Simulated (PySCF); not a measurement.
# GaH3O2

GaH3O2 is a small molecule, neutral, singlet. The structure, one conformer, was relaxed in the gas phase by PBE0-D3(BJ)/def2-SVP. No frequency run checks that it is a minimum.

SMILES: [OH][GaH][OH]

```xyz
6

O    -1.310    0.541    0.106
Ga    0.160   -0.404   -0.257
O     1.612    0.246    0.533
H    -2.114    0.220   -0.313
H     0.240   -1.665   -1.155
H     1.434    1.030    1.064
```
(Å; atoms numbered from 1)

Shieldings: GIAO PBE0/pcSseg-2. Shifts are against computed references at the same level: H TMS (σ 31.24 ppm). Core levels by delta-SCF with SCAN, pcX-2 on the ionised atom and pcseg-1 elsewhere, spin-free X2C; from the vacuum level, for chosen atoms.

(1) Give the shieldings and core levels atom by atom.

(2) By CAM-B3LYP/def2-SVPD (TDDFT singlets, Tamm-Dancoff triplets, ionisation by delta-SCF), where does absorption start, and what does vertical ionisation take?

Answers

(1) 
```csv
atoms,bonded to,σ (ppm),δ (ppm),core level (eV)
O1,1 Ga + 1 H,249.8,-,1s 538.04
Ga2,2 O + 1 H,1429.0,-,-
O3,1 Ga + 1 H,266.8,-,1s 537.98
H4,1 O,29.00,2.25,-
H5,1 Ga,25.87,5.38,-
H6,1 O,29.32,1.92,-
```

Values are those of this one static structure; atoms that internal rotation interchanges would show their mean in an NMR spectrum.

(2) The first singlet with intensity lies at 7.18 eV (f 0.012); what lies below it is dark. The lowest singlet lies at 6.96 eV (f 0.000), the strongest of the first 6 at 7.60 eV (f 0.120), the lowest triplet at 6.47 eV; vertical ionisation takes 11.47 eV.

Shieldings and excitations lack spin-orbit coupling, which matters at and next to atoms heavier than Zn.

The 3 runs behind this took 72 s in all, one thread each of Arm Neoverse V1 on a shared host, launched as `OMP_NUM_THREADS=1 python cluster_run.py task.json out`.
